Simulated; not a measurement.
`N=C([SiH3])CS` + `C=C(C)O` → `C=C(C)O[SiH3]` + `N=CCS`  (ligand exchange at the Si–C bond)

Isolated molecules relaxed with PBE0-D4/def2-TZVP; ΔE leaves out vibrations. CBS: MP2 limit from def2 TZ/QZ plus the TZ coupled-cluster correction, frozen cores. DFT in def2-TZVPP. B3LYP here is the variant with VWN-RPA as its local correlation; programs differ in this. HSE06 is defined as in plane-wave codes. Each species was taken in one conformer, which may not be the lowest.

(1) Is it downhill or uphill in electronic energy at CCSD(T)/CBS, and by how much? (Estimate.)

(2) What do these levels give: BLYP-D4, r2SCAN-D4, B3LYP-D4, HSE06-D4, ωB97M-V, revPBE, r2SCAN, B3LYP, r2SCANh, HF/def2-TZVPP, SCS-MP2/def2-QZVPP, HF/CBS(def2)? (An estimate is asked.)

Largest T1 diagnostic among the species: 0.012.

Results:

(1) Computed: Downhill: ΔE = -82.4 kJ/mol.

(2) The calculation gave: BLYP-D4 -79.4, r2SCAN-D4 -77.7, B3LYP-D4 -84.1, HSE06-D4 -72.1, ωB97M-V -81.1, revPBE -67.3, r2SCAN -77.8, B3LYP -85.5, r2SCANh -79.2, HF/def2-TZVPP -105.7, SCS-MP2/def2-QZVPP -89.3, HF/CBS(def2) -107.9 kJ/mol.

From r2SCAN to r2SCAN0 (25 % exact exchange), in def2-TZVPP and without D4, ΔE moves by −3.4 kJ/mol. In def2-TZVPP, CCSD(T) changes the Hartree–Fock value by +23.4 kJ/mol (the triples alone add +4.3 kJ/mol) and MP2 changes it by +22.5 kJ/mol.

Wall times of runs on species here (9 to 13 atoms): BLYP-D4/def2-TZVPP single point (4 runs), 1.2 to 2.6 s each; PBE0-D4/def2-TZVP vibrational analysis (4 runs), 61 s to 2.7 min each. They ran on 2 to 4 threads of various Arm Neoverse and Intel Xeon processors. The hosts were shared, so the times are rough. The program was a development build.
